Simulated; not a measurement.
# Nudged elastic band run: FH7W

Input file:

```yaml
crystal:
  periodic: [false, false, false]
  atoms:
    - { symbol: W, position_ang: [-0.527422, -0.537373, 0.176412] }
    - { symbol: F, position_ang: [0.334895, 0.349283, 1.605258] }
    - { symbol: H, position_ang: [0.855458, -0.303058, -0.676958] }
    - { symbol: H, position_ang: [-0.281579, 0.832077, -0.69514] }
    - { symbol: H, position_ang: [-1.978962, 0.022929, -0.494426] }
    - { symbol: H, position_ang: [0.045332, -1.998537, -0.46253] }
    - { symbol: H, position_ang: [-0.585053, -0.623662, -1.497553] }
    - { symbol: H, position_ang: [2.473827, 2.597326, 2.492488] }
    - { symbol: H, position_ang: [1.967904, 2.061616, 2.299648] }
basis:
  gaussian: { orbitals: def2-SVP }
hamiltonian:
  xc: pbe0
neb:
  order_check: false
  images: 9
  f_tol: 0.05
  max_iterations: 49
  final_atoms:
    - { symbol: W, position_ang: [0.1292531, 0.12482503, -0.45200705] }
    - { symbol: F, position_ang: [0.36456195, 0.40937178, 2.22847152] }
    - { symbol: H, position_ang: [1.51453282, -0.54107707, 0.20859201] }
    - { symbol: H, position_ang: [-0.57078878, 1.50948131, 0.17362198] }
    - { symbol: H, position_ang: [-1.3400283, -0.08464625, 0.31399299] }
    - { symbol: H, position_ang: [-0.06854189, -1.33470851, 0.33542895] }
    - { symbol: H, position_ang: [0.03815605, 0.00282604, -2.17629971] }
    - { symbol: H, position_ang: [1.23959732, 1.26374162, 0.11135666] }
    - { symbol: H, position_ang: [0.99765773, 1.05078705, 2.00404164] }
  initial_path:
    images:
      - { positions_ang: [[-0.527422, -0.537373, 0.176412], [0.334895, 0.349283, 1.605258], [0.855458, -0.303058, -0.676958], [-0.281579, 0.832077, -0.69514], [-1.978962, 0.022929, -0.494426], [0.045332, -1.998537, -0.46253], [-0.585053, -0.623662, -1.497553], [2.473827, 2.597326, 2.492488], [1.967904, 2.061616, 2.299648]] }
      - { positions_ang: [[-0.42489649, -0.4334291, 0.14716939], [0.28732834, 0.30265285, 1.72886172], [1.02496221, -0.24653442, -0.55301534], [-0.22873005, 1.00549379, -0.57099269], [-1.92968319, 0.01536982, -0.37201227], [0.03381466, -1.94572319, -0.34306372], [-0.48849153, -0.52337953, -1.5349202], [2.24732811, 2.35771513, 2.09671117], [1.78276793, 1.86843564, 2.14846095]] }
      - { positions_ang: [[-0.32237098, -0.3294852, 0.11792679], [0.23976168, 0.2560227, 1.85246544], [1.19446642, -0.19001084, -0.42907268], [-0.17588109, 1.17891058, -0.44684538], [-1.88040439, 0.00781064, -0.24959855], [0.02229733, -1.89290938, -0.22359744], [-0.39193006, -0.42309706, -1.57228741], [2.02082923, 2.11810426, 1.70093433], [1.59763186, 1.67525529, 1.9972739]] }
      - { positions_ang: [[-0.21984547, -0.2255413, 0.08868418], [0.19219503, 0.20939256, 1.97606917], [1.36397063, -0.13348725, -0.30513002], [-0.12303214, 1.35232738, -0.32269808], [-1.83112558, 0.00025146, -0.12718482], [0.01077999, -1.84009557, -0.10413117], [-0.29536859, -0.32281458, -1.60965461], [1.79433034, 1.87849339, 1.3051575], [1.41249579, 1.48207493, 1.84608685]] }
      - { positions_ang: [[-0.11731997, -0.1215974, 0.05944157], [0.14462837, 0.16276241, 2.09967289], [1.53347484, -0.07696367, -0.18118736], [-0.07018319, 1.52574417, -0.19855077], [-1.78184678, -0.00730773, -0.00477109], [-0.00073735, -1.78728177, 0.01533511], [-0.19880711, -0.22253211, -1.64702181], [1.56783146, 1.63888252, 0.90938067], [1.22735972, 1.28889458, 1.6948998]] }
      - { positions_ang: [[-0.01479446, -0.0176535, 0.03019896], [0.09706171, 0.11613226, 2.22327661], [1.70297906, -0.02044009, -0.05724471], [-0.01733423, 1.69916096, -0.07440346], [-1.73256797, -0.01486691, 0.11764263], [-0.01225468, -1.73446796, 0.13480139], [-0.10224564, -0.12224964, -1.68438902], [1.34133257, 1.39927165, 0.51360383], [1.04222365, 1.09571422, 1.54371275]] }
      - { positions_ang: [[0.01401505, 0.01084221, -0.06624224], [0.15056176, 0.17478017, 2.22431559], [1.66528981, -0.12456749, -0.00407736], [-0.12802514, 1.66122503, -0.02479837], [-1.65406004, -0.02882277, 0.1569127], [-0.02351212, -1.65451607, 0.1749269], [-0.0741653, -0.0972345, -1.78277115], [1.32098552, 1.37216564, 0.4331544], [1.03331046, 1.08672879, 1.63577853]] }
      - { positions_ang: [[0.04282456, 0.03933791, -0.16268344], [0.20406181, 0.23342807, 2.22535457], [1.62760056, -0.22869488, 0.04908998], [-0.23871605, 1.6232891, 0.02480672], [-1.5755521, -0.04277864, 0.19618278], [-0.03476956, -1.57456418, 0.21505241], [-0.04608496, -0.07221937, -1.88115329], [1.30063847, 1.34505964, 0.35270496], [1.02439728, 1.07774336, 1.72784431]] }
      - { positions_ang: [[0.07163408, 0.06783362, -0.25912464], [0.25756185, 0.29207597, 2.22639356], [1.58991132, -0.33282228, 0.10225732], [-0.34940696, 1.58535317, 0.07441181], [-1.49704417, -0.05673451, 0.23545285], [-0.04602701, -1.49461229, 0.25517793], [-0.01800462, -0.04720423, -1.97953543], [1.28029142, 1.31795363, 0.27225553], [1.0154841, 1.06875792, 1.81991008]] }
      - { positions_ang: [[0.10044359, 0.09632933, -0.35556585], [0.3110619, 0.35072387, 2.22743254], [1.55222207, -0.43694968, 0.15542467], [-0.46009787, 1.54741724, 0.1240169], [-1.41853624, -0.07069038, 0.27472292], [-0.05728445, -1.4146604, 0.29530344], [0.01007572, -0.0221891, -2.07791757], [1.25994437, 1.29084763, 0.19180609], [1.00657091, 1.05977249, 1.91197586]] }
      - { positions_ang: [[0.1292531, 0.12482503, -0.45200705], [0.36456195, 0.40937178, 2.22847152], [1.51453282, -0.54107707, 0.20859201], [-0.57078878, 1.50948131, 0.17362198], [-1.3400283, -0.08464625, 0.31399299], [-0.06854189, -1.33470851, 0.33542895], [0.03815605, 0.00282604, -2.17629971], [1.23959732, 1.26374162, 0.11135666], [0.99765773, 1.05078705, 2.00404164]] }
```

Command:

```bash
$ dft run input.yaml --threads 1 --pin off --max-ram 2048MiB --backend cpu --events-out ev --progress --plain --runs-dir out
```

Output, in part (warnings, iteration lines):

```
NEB end point (image 0): max|allowed force component| = 1.917e-2 eV/Å (the criterion of neb.relax_end_points is 1.000e-2)
NEB end point (image 10): max|allowed force component| = 2.250e-2 eV/Å (the criterion of neb.relax_end_points is 1.000e-2)
NEB iter   1: max|band force component| = 1.233e1 eV/Å  barrier→ = 6.2215 eV  barrier← = 5.4953 eV  Δτ_max = 0.2000 Å  (332 SCF iters)
NEB iter   2: max|band force component| = 8.816e0 eV/Å  barrier→ = 4.5695 eV  barrier← = 3.8433 eV  Δτ_max = 0.2000 Å  (352 SCF iters)
NEB iter   3: max|band force component| = 3.482e0 eV/Å  barrier→ = 4.0021 eV  barrier← = 3.2759 eV  Δτ_max = 0.2000 Å  (330 SCF iters)
NEB iter   4: max|band force component| = 2.530e0 eV/Å  barrier→ = 3.3094 eV  barrier← = 2.5832 eV  Δτ_max = 0.2000 Å  (312 SCF iters)
NEB iter   5: max|band force component| = 2.582e0 eV/Å  barrier→ = 2.5928 eV  barrier← = 1.8666 eV  Δτ_max = 0.1005 Å  (303 SCF iters)
NEB iter   6: max|band force component| = 1.508e0 eV/Å  barrier→ = 2.7023 eV  barrier← = 1.9761 eV  Δτ_max = 0.1009 Å  (284 SCF iters)
NEB iter   7: max|band force component| = 1.022e0 eV/Å  barrier→ = 2.6681 eV  barrier← = 1.9420 eV  Δτ_max = 0.1000 Å  (290 SCF iters)
NEB iter   8: max|band force component| = 9.944e-1 eV/Å  barrier→ = 2.6129 eV  barrier← = 1.8867 eV  Δτ_max = 0.1003 Å  (287 SCF iters)
NEB iter   9: max|band force component| = 1.340e0 eV/Å  barrier→ = 2.4559 eV  barrier← = 1.7298 eV  Δτ_max = 0.0504 Å  (288 SCF iters)
NEB iter  10: max|band force component| = 1.074e0 eV/Å  barrier→ = 2.3125 eV  barrier← = 1.5863 eV  Δτ_max = 0.0505 Å  (281 SCF iters)
NEB iter  11: max|band force component| = 1.629e0 eV/Å  barrier→ = 2.1940 eV  barrier← = 1.4678 eV  Δτ_max = 0.0251 Å  (282 SCF iters)
NEB iter  12: max|band force component| = 1.055e0 eV/Å  barrier→ = 2.1181 eV  barrier← = 1.3919 eV  Δτ_max = 0.0251 Å  (272 SCF iters)
NEB iter  13: max|band force component| = 7.638e-1 eV/Å  barrier→ = 2.0362 eV  barrier← = 1.3100 eV  Δτ_max = 0.0507 Å  (269 SCF iters)
NEB iter  14: max|band force component| = 7.127e-1 eV/Å  barrier→ = 1.9245 eV  barrier← = 1.1983 eV  Δτ_max = 0.1023 Å  (278 SCF iters)
NEB iter  15: max|band force component| = 6.545e-1 eV/Å  barrier→ = 1.6637 eV  barrier← = 0.9375 eV  Δτ_max = 0.1019 Å  (281 SCF iters)
NEB iter  16: max|band force component| = 8.046e-1 eV/Å  barrier→ = 1.6534 eV  barrier← = 0.9272 eV  Δτ_max = 0.0504 Å  (286 SCF iters)
NEB iter  17: max|band force component| = 8.115e-1 eV/Å  barrier→ = 1.6849 eV  barrier← = 0.9587 eV  Δτ_max = 0.0505 Å  (275 SCF iters)
NEB iter  18: max|band force component| = 8.189e-1 eV/Å  barrier→ = 1.7204 eV  barrier← = 0.9942 eV  Δτ_max = 0.1036 Å  (273 SCF iters)
NEB iter  19: max|band force component| = 7.626e-1 eV/Å  barrier→ = 1.8147 eV  barrier← = 1.0885 eV  Δτ_max = 0.2000 Å  (284 SCF iters)
NEB iter  20: max|band force component| = 1.218e0 eV/Å  barrier→ = 1.7616 eV  barrier← = 1.0354 eV  Δτ_max = 0.1017 Å  (291 SCF iters)
NEB iter  21: max|band force component| = 7.375e-1 eV/Å  barrier→ = 1.4753 eV  barrier← = 0.7491 eV  Δτ_max = 0.1014 Å  (281 SCF iters)
NEB iter  22: max|band force component| = 5.547e-1 eV/Å  barrier→ = 1.2749 eV  barrier← = 0.5487 eV  Δτ_max = 0.1016 Å  (285 SCF iters)
NEB iter  23: max|band force component| = 5.154e-1 eV/Å  barrier→ = 1.1019 eV  barrier← = 0.3757 eV  Δτ_max = 0.1023 Å  (277 SCF iters)
NEB iter  24: max|band force component| = 9.420e-1 eV/Å  barrier→ = 1.1303 eV  barrier← = 0.4041 eV  CI = image 8  Δτ_max = 0.1016 Å  (276 SCF iters)
NEB iter  25: max|band force component| = 1.224e0 eV/Å  barrier→ = 1.1683 eV  barrier← = 0.4421 eV  CI = image 8  Δτ_max = 0.2000 Å  (269 SCF iters)
NEB iter  26: max|band force component| = 1.392e0 eV/Å  barrier→ = 1.1463 eV  barrier← = 0.4201 eV  CI = image 8  Δτ_max = 0.2000 Å  (274 SCF iters)
NEB iter  27: max|band force component| = 2.008e0 eV/Å  barrier→ = 1.1882 eV  barrier← = 0.4620 eV  CI = image 8  Δτ_max = 0.2000 Å  (278 SCF iters)
NEB iter  28: max|band force component| = 1.649e0 eV/Å  barrier→ = 1.0805 eV  barrier← = 0.3543 eV  CI = image 8  Δτ_max = 0.2000 Å  (282 SCF iters)
NEB iter  29: max|band force component| = 2.928e0 eV/Å  barrier→ = 1.2170 eV  barrier← = 0.4908 eV  CI = image 8  Δτ_max = 0.2000 Å  (285 SCF iters)
NEB iter  30: max|band force component| = 3.100e0 eV/Å  barrier→ = 1.2870 eV  barrier← = 0.5608 eV  CI = image 9  Δτ_max = 0.2000 Å  (281 SCF iters)
NEB iter  31: max|band force component| = 1.640e0 eV/Å  barrier→ = 0.9915 eV  barrier← = 0.2654 eV  CI = image 9  Δτ_max = 0.1992 Å  (277 SCF iters)
NEB iter  32: max|band force component| = 1.160e0 eV/Å  barrier→ = 0.7909 eV  barrier← = 0.0647 eV  CI = image 9  Δτ_max = 0.1997 Å  (279 SCF iters)
NEB iter  33: max|band force component| = 1.402e0 eV/Å  barrier→ = 0.8834 eV  barrier← = 0.1572 eV  CI = image 9  Δτ_max = 0.2000 Å  (267 SCF iters)
NEB iter  34: max|band force component| = 1.539e0 eV/Å  barrier→ = 0.8861 eV  barrier← = 0.1599 eV  CI = image 9  Δτ_max = 0.1980 Å  (272 SCF iters)
NEB iter  35: max|band force component| = 9.787e-1 eV/Å  barrier→ = 0.8224 eV  barrier← = 0.0962 eV  CI = image 9  Δτ_max = 0.1945 Å  (264 SCF iters)
NEB iter  36: max|band force component| = 8.653e-1 eV/Å  barrier→ = 0.8168 eV  barrier← = 0.0906 eV  CI = image 9  Δτ_max = 0.2000 Å  (257 SCF iters)
NEB iter  37: max|band force component| = 8.218e-1 eV/Å  barrier→ = 0.8602 eV  barrier← = 0.1340 eV  CI = image 9  Δτ_max = 0.1983 Å  (264 SCF iters)
NEB iter  38: max|band force component| = 8.552e-1 eV/Å  barrier→ = 0.9018 eV  barrier← = 0.1756 eV  CI = image 9  Δτ_max = 0.2000 Å  (268 SCF iters)
NEB iter  39: max|band force component| = 1.727e0 eV/Å  barrier→ = 1.3496 eV  barrier← = 0.6234 eV  CI = image 9  Δτ_max = 0.1006 Å  (276 SCF iters)
NEB iter  40: max|band force component| = 1.864e0 eV/Å  barrier→ = 1.4637 eV  barrier← = 0.7375 eV  CI = image 9  Δτ_max = 0.2000 Å  (260 SCF iters)
NEB iter  41: max|band force component| = 1.418e0 eV/Å  barrier→ = 1.4676 eV  barrier← = 0.7415 eV  CI = image 9  Δτ_max = 0.2000 Å  (270 SCF iters)
NEB iter  42: max|band force component| = 1.034e0 eV/Å  barrier→ = 1.3486 eV  barrier← = 0.6224 eV  CI = image 9  Δτ_max = 0.2000 Å  (272 SCF iters)
NEB iter  43: max|band force component| = 1.157e0 eV/Å  barrier→ = 1.0894 eV  barrier← = 0.3632 eV  CI = image 9  Δτ_max = 0.1018 Å  (279 SCF iters)
NEB iter  44: max|band force component| = 1.396e0 eV/Å  barrier→ = 1.0153 eV  barrier← = 0.2891 eV  CI = image 9  Δτ_max = 0.1018 Å  (259 SCF iters)
NEB iter  45: max|band force component| = 1.322e0 eV/Å  barrier→ = 1.0041 eV  barrier← = 0.2779 eV  CI = image 9  Δτ_max = 0.2000 Å  (260 SCF iters)
NEB iter  46: max|band force component| = 1.553e0 eV/Å  barrier→ = 1.3424 eV  barrier← = 0.6162 eV  CI = image 9  Δτ_max = 0.2000 Å  (274 SCF iters)
NEB iter  47: max|band force component| = 1.028e0 eV/Å  barrier→ = 1.2883 eV  barrier← = 0.5621 eV  CI = image 9  Δτ_max = 0.2000 Å  (259 SCF iters)
NEB iter  48: max|band force component| = 9.794e-1 eV/Å  barrier→ = 1.1624 eV  barrier← = 0.4362 eV  CI = image 9  Δτ_max = 0.2000 Å  (273 SCF iters)
NEB iter  49: max|band force component| = 9.360e-1 eV/Å  barrier→ = 1.0666 eV  barrier← = 0.3405 eV  CI = image 9  Δτ_max = 0.2000 Å  (268 SCF iters)
Error: NEB band did not converge after 49 iterations: max|band force component| = 9.36e-1 eV/Å (threshold 5.0e-2); raise `neb.max_iterations` in a new run, which can start from the last band evaluated (`neb.initial_path`, with `crystal.atoms` and `neb.final_atoms` set to its first and last images), …
```

The run ended unconverged. The band didn't meet its force threshold, so its energies are provisional: the largest band force was still 0.94 eV/Å, and over the last iterations the top moved between 1.07 and 1.29 eV. Neighbouring images lie up to 3.3 Å apart, so the band is torn or far too coarse. Inner images lie below an end point, which means an intermediate or an end that isn't the lowest structure nearby. The orbitals stay closed-shell, which can raise the energy where a bond breaks towards radicals; this wasn't checked here.

Final band (atoms are numbered from 1 in the order of the input):

| image | path coordinate (Å) | energy (eV) | W1–F2 (Å) | H8–H9 (Å) | W1–H8 (Å) |
| --- | --- | --- | --- | --- | --- |
| 0 | 0.00 | 0.00 | 1.89 | 0.76 | 4.92 |
| 1 | 3.27 | 0.03 | 1.89 | 0.76 | 4.90 |
| 2 | 6.54 | 0.03 | 1.89 | 0.76 | 4.72 |
| 3 | 9.81 | -1.09 | 1.83 | 0.76 | 4.32 |
| 4 | 13.08 | -1.08 | 1.83 | 0.76 | 2.98 |
| 5 | 16.34 | -0.46 | 1.89 | 1.72 | 1.79 |
| 6 | 19.65 | -1.39 | 1.88 | 1.07 | 1.80 |
| 7 | 22.99 | -1.01 | 1.91 | 0.94 | 1.76 |
| 8 | 26.33 | 0.39 | 2.39 | 1.51 | 1.75 |
| 9 | 29.67 | 1.07 | 2.35 | 1.48 | 1.71 |
| 10 | 32.75 | 0.73 | 2.71 | 1.92 | 1.69 |

The run took 25 min on 1 thread of Arm Neoverse V1, with other jobs on the host, peak memory 0.17 GiB.
